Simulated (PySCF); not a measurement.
**Spinor energies of Th⁵¹⁺ (thorium, charge +51)**

Start: [Kr] 4d3; 4d3/2 filled at m_j = -1/2, +1/2, +3/2. Calculated with PySCF 2.14 in an uncontracted even-tempered set (16 s from 7.7 bohr⁻², ratio 2.8; 14 p from 10 bohr⁻², ratio 2.8; 9 d from 10 bohr⁻², ratio 2.8; 3 f from 37 bohr⁻², ratio 3): generalised Hartree-Fock with the X2C-1e Hamiltonian and a Gaussian nucleus; one run each with spin-orbit coupling (SO) switched off, then screened by Boettger's factors.

```
spinor shell  electrons  ε, spin-free (eV)  ε, screened SO (eV)  weight of nominal j (screened SO)  rms radius, screened SO (bohr)
       1s1/2          2          -112991.0            -112917.8                              1.000                          0.0158
       2s1/2          2           -23287.6             -23261.8                              1.000                          0.0639
       2p1/2          2           -19971.3             -22495.4                              1.000                          0.0536
       2p3/2          4           -19971.3             -19051.0                              1.000                          0.0629
       3s1/2          2            -7816.5              -7806.2                              1.000                           0.161
       3p1/2          2            -6868.1              -7465.2                              1.000                           0.153
       3p3/2          4            -6868.1              -6640.7                              1.000                           0.171
       3d3/2          4            -6017.4              -6117.5                              1.000                           0.148
       4s1/2          2            -3575.2              -3571.1                              1.000                           0.338
       4p1/2          2            -3227.7              -3431.2                              1.000                           0.332
       4p3/2          4            -3227.7              -3148.3                              1.000                           0.361
       4d3/2          3            -2914.6              -2940.2                              0.999                           0.342
```

Problem. Where does 3d5/2 lie, and what is the 3d spin-orbit splitting (screened SO)?

Solution. At -5940.9 eV, 176.59 eV above 3d3/2.

```
   quantity     spin-free   screened SO
E (hartree)  -24518.09234  -24594.02684
        M_J           3/2           3/2
       ⟨J²⟩         6.751         3.756
       ⟨L²⟩        12.001         7.646
       ⟨S²⟩         3.750         2.194
```

Each row is a mean over spinors that exchange with the open shell spreads, by up to 16.422 eV (4p1/2).

Breit and QED terms are absent; they matter most for the inner s and p1/2 levels.

Densities and radii are taken from the X2C orbitals without a picture-change correction, which distorts them close to the nucleus.

Without spin-orbit coupling the j labels of p, d and f shells carry no meaning; the spin-free column gives the mean over the occupied spinors of each nl shell, and its ⟨J²⟩ belongs to a mixture of degenerate components.

Cost: of two timed runs behind this, the shorter took 4.3 s of wall time and the longer 12 s, on one thread of Intel Xeon 6975P-C. The hosts were shared with other jobs, which can slow a run. Work shared with other runs, such as the integrals, isn't counted.
